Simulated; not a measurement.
Gas-phase electronic energies from the program, PBE0-D4/def2-TZVP geometries. CBS: MP2 limit from def2 TZ/QZ plus the TZ coupled-cluster correction, frozen cores. DFT in def2-TZVPP. B3LYP here is the variant with VWN-RPA as its local correlation; programs differ in this. def2 core potentials past Kr. For Te outer-core shells are correlated without core-valence functions, which leaves a few kJ/mol of doubt a bond. One conformer a species, not always the lowest.

Consider the ligand exchange at the Si–C bond: `BC(=C)[SiH2]C` + `OB(O)[TeH]` → `C[SiH2][Te]B(O)O` + `BC=C`.

`BC(=C)[SiH2]C`:

Z-matrix (Å, degrees):
```
Si
C 1 1.870
C 1 1.871 2 110.9
H 1 1.492 2 110.4 3 120.8
H 1 1.491 2 109.3 3 -120.4
H 2 1.092 1 110.8 3 -61.8
H 2 1.093 1 110.5 3 58.1
H 2 1.092 1 111.0 3 178.0
C 3 1.345 1 120.9 2 119.6
B 3 1.542 1 121.7 2 -59.8
H 9 1.090 3 123.0 1 0.4
H 9 1.089 3 121.1 1 -179.6
H 10 1.199 3 122.0 1 0.3
H 10 1.200 3 119.3 1 -179.8
```

`OB(O)[TeH]`:

Z-matrix (Å, degrees):
```
B
O 1 1.354
Te 1 2.206 2 120.4
O 1 1.352 2 116.8 3 -180.0
H 2 0.957 1 115.7 3 0.0
H 3 1.657 1 93.3 2 -179.8
H 4 0.957 1 114.6 2 180.0
```

`C[SiH2][Te]B(O)O`:

Z-matrix (Å, degrees):
```
C
Si 1 1.870
H 1 1.092 2 111.0
H 1 1.093 2 110.0 3 -119.7
H 1 1.092 2 111.0 3 120.6
Te 2 2.503 1 107.5 3 -60.3
H 2 1.485 1 110.8 3 59.1
H 2 1.485 1 110.8 3 -179.6
B 6 2.186 2 93.1 1 -179.9
O 9 1.355 6 118.4 2 -0.1
O 9 1.361 6 122.4 2 179.9
H 10 0.964 9 112.2 6 180.0
H 11 0.958 9 114.9 6 -0.0
```

`BC=C`:

Cartesian coordinates in Å:
```
B 0.056 -1.276 0.135
C 0.258 0.213 0.443
C -0.207 1.150 -0.394
H -0.525 -1.583 -0.867
H 0.460 -2.135 0.864
H 0.778 0.548 1.339
H -0.733 0.868 -1.302
H -0.086 2.215 -0.216
```

```csv
level,ΔE (kJ/mol),difference from CCSD(T)/CBS
PBE-D4,-70.3,2.8
ωB97X-V,-69.0,4.1
B2PLYP,-70.1,3.0
r2SCAN,-70.3,2.8
PBE0,-72.4,0.7
B3LYP,-68.3,4.8
SCS-MP2/def2-TZVPP,-70.9,2.2
CCSD/def2-TZVPP,-67.9,5.2
HF/def2-QZVPP,-71.1,2.0
SCS-MP2/def2-QZVPP,-73.5,-0.4
CCSD(T)/CBS,-73.1,0
```

Largest T1 diagnostic among the species: 0.012.

CCSD(T)/CBS has its own doubt, a few kJ/mol and more with outer-core shells, so smaller differences from it don't rank the levels.

Wall-clock times of runs on species here (7 to 14 atoms): PBE-D4/def2-TZVPP single point (4 runs), 2 to 4.6 s each on 2 to 4 threads, plus one NVIDIA H100 GPU for one of the runs; wB97X-V/def2-TZVPP single point (4 runs), 3.9 to 15 s each on 2 to 4 threads, plus one NVIDIA H100 GPU for one of the runs; PBE0-D4/def2-TZVP relaxation (4 runs), 9 to 52 s each on 2 to 4 threads, plus one NVIDIA H100 GPU for one of the runs; PBE0-D4/def2-TZVP vibrational analysis (3 runs), 58 s to 5.9 min each on 2 to 4 threads. The processor was AMD EPYC 7R13 (where recorded). Some hosts and some GPUs were shared with other jobs. The program was a development build.
